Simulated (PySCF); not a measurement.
Several orderings of computed values.

All species are isolated and taken at one optimised geometry, non-relativistic unless stated; the electronic structure was computed with PySCF and density fitting.

The conformers computed, where there is a choice (atom-mapped SMILES and torsion angles):
- `[H]/[N:1]=[CH:2]\[SiH2:3][n:4]1[cH:5][cH:6][cH:7][cH:8]1`: N1–C2–Si3–N4 -7°, C2–Si3–N4–C5 127°
- `[CH3:1][C:2]#[C:3][SiH2:4][OH:5]`: H–O5–Si4–C3 55°
- `[O:1]=[C:2]=[C:3]([Cl:4])[SiH2:5][CH2:6][SiH3:7]`: C2–C3–Si5–C6 7°, C3–Si5–C6–Si7 71°
- `[O:1]=[CH:2][SiH:3]1[CH2:4][CH2:5]1`: O1–C2–Si3–C4 -153°
- `[CH:1]#[C:2]/[CH:3]=[N:4]\[CH2:5][CH:6][C:7]#[N:8]`: C3–N4–C5–C6 -86°, N4–C5–C6–C7 50°
- `[CH3:1][O:2][C:3](=[O:4])[c:5]1[o:6][cH:7][p:8][c:9]1[F:10]`: C1–O2–C3–O4 0°, O2–C3–C5–O6 180°
- `[CH2:1]=[CH:2][c:3]1[cH:4][n:5][cH:6][n:7]1[SiH3:8]`: C1–C2–C3–C4 0°

Question: Rank by HOMO–LUMO gap, highest first (CAM-B3LYP/def2-SVPD at GFN2-xTB geometries).
A. `[H]/N=C\[SiH2]N1C=CC=C1`
B. `O=C1C[SiH2]C1`
C. `CC1=CO[SiH2]1`
D. `O=CC#CC#C[SiH2]F`
E. `CC#C[SiH2]O`
F. `O=C[SiH]1CC1`
G. `O=C=C(Cl)[SiH2]C[SiH3]`

Answer: E (9.71 eV), B (9.00 eV), C (8.27 eV), F (7.90 eV), A (7.79 eV), D (7.54 eV), G (7.36 eV).

Question: Rank by dipole moment, highest first (CAM-B3LYP/def2-SVPD at GFN2-xTB geometries).
A. `O=C[SiH]1CC1`
B. `CC1=CO[SiH2]1`
C. `CC#C[SiH2]O`
D. `O=C1C[SiH2]C1`
E. `O=CC#CC#C[SiH2]F`

Answer: D (3.30 D), A (2.77 D), C (2.41 D), E (1.96 D), B (1.69 D).

Question: Rank by smallest rotational constant, lowest first (GFN2-xTB).
A. `CC1=CO[SiH2]1`
B. `O=CC#CC#C[SiH2]F`
C. `O=C[SiH]1CC1`
D. `COC(=O)C1=C(F)P=CO1`
E. `C(=C(Cl)[SiH2]C[SiH3])=O`
F. `C=Cc1cncn1[SiH3]`
G. `C#C/C=N\C[CH]C#N` [radical]

Answer: B (0.398 GHz), D (0.610 GHz), E (0.672 GHz), F (0.985 GHz), G (1.414 GHz), C (2.148 GHz), A (2.536 GHz).

Question: Rank by static isotropic polarisability, lowest first (CAM-B3LYP/def2-SVPD at GFN2-xTB geometries).
A. `O=C=C(Cl)[SiH2]C[SiH3]`
B. `O=C[SiH]1CC1`
C. `c1n([SiH3])c(C=C)cn1`
D. `O=CC#CC#C[SiH2]F`

Answer: B (67.4 au), C (98.7 au), D (100.4 au), A (103.3 au).

Question: Rank by electronic spatial extent ⟨r²⟩ about the centre of nuclear charge, highest first (CAM-B3LYP/def2-SVPD at GFN2-xTB geometries).
A. `C(#CC=O)C#C[SiH2]F`
B. `O=C[SiH]1CC1`
C. `O=C=C(Cl)[SiH2]C[SiH3]`
D. `CC1=CO[SiH2]1`
E. `CC#C[SiH2]O`
F. `[H]/N=C\[SiH2]n1cccc1`
G. `c1(n(cnc1)[SiH3])C=C`

Answer: A (2458 bohr²), C (1676 bohr²), F (1189 bohr²), G (1176 bohr²), E (823 bohr²), B (608 bohr²), D (520 bohr²).

Question: By how much do the two ends of that ranking differ?

Answer: By 1938 bohr², between `O=CC#CC#C[SiH2]F` and `CC1=CO[SiH2]1`.

Question: Rank by lowest singlet excitation, highest first (TDDFT CAM-B3LYP/def2-SVPD at GFN2-xTB geometries).
A. `O=C=C(Cl)[SiH2]C[SiH3]`
B. `O=CC#CC#C[SiH2]F`
C. `CC1=CO[SiH2]1`
D. `O=C1C[SiH2]C1`

Answer: C (4.91 eV), D (4.29 eV), B (3.67 eV), A (3.00 eV).

Question: Give the two extremes of that set as wavelengths.

Answer: `O=C=C(Cl)[SiH2]C[SiH3]`: 413 nm; `CC1=CO[SiH2]1`: 252 nm.

Cost: 10 timed runs behind this (inputs of 11 to 16 atoms) took 19 s to 1.7 min of wall time each (median 52 s), on one thread of various Arm Neoverse processors. Among them: TDDFT CAM-B3LYP/def2-SVPD (8 runs, 11 to 16 atoms), 19 s to 1.7 min each; TDDFT B3LYP/def2-SVPD (14 atoms), 61 s. This isn't a like-for-like benchmark. The hosts were shared, so the times are rough.
